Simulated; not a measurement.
PBE against PBE0 for hexachlorodisilane, multiplicity 1. Each level is taken at its own relaxed geometries (where no basis is named, def2-SVP; DFT functionals carry a dispersion term only where D3 is named).

The structure compared is the lowest at PBE0 among those that both levels reach and that pass the checks made (modes over 15 cm⁻¹, clear bonding, no singlet with degenerate open orbitals and, where defined, T1 under 0.022 for singlets or 0.03 for open shells and <S²> within 0.1 of the pure value). Its geometry at PBE0:

```xyz
8

Cl    -0.1572     0.4208    -2.6375
Si     0.0973     0.9468    -0.6737
Cl    -1.3335     2.3149    -0.1457
Cl     1.9545     1.7764    -0.4276
Si    -0.0973    -0.9468     0.6737
Cl    -1.9578    -1.7711     0.4347
Cl     1.3276    -2.3188     0.1395
Cl     0.1665    -0.4223     2.6367
```
Charge 0, spin multiplicity 1.

```json
[
 {"quantity": "mean Cl–Si bond (Å)", "PBE": "2.067", "PBE0": "2.049", "PBE − PBE0": "+0.018"},
 {"quantity": "mean Si–Si bond (Å)", "PBE": "2.347", "PBE0": "2.332", "PBE − PBE0": "+0.014"},
 {"quantity": "highest mode (cm⁻¹)", "PBE": "605", "PBE0": "634", "PBE − PBE0": "-30"},
 {"quantity": "harmonic zero-point energy (kcal/mol)", "PBE": "7.43", "PBE0": "7.76", "PBE − PBE0": "-0.33"}
]
```

The ab initio and DFT runs are restricted. PBE started from a stationary point reached with GFN2-xTB; PBE0 started from a stationary point reached with GFN2-xTB. Only some starts were tried; other isomers or loose complexes may lie lower. Modes are matched by rank, not by symmetry. 

PBE0 is itself an approximate functional, so these are differences between two approximations. Differences are taken before rounding.
Bonds are judged by distance (1.2 times the sum of covalent radii, 1.32 for bridging hydrogen, 1.5 where pieces are held stiffly; atoms across a flat four-ring of two O, N, S or halogen bridges, and doubly bridged s-block atoms, are not joined).
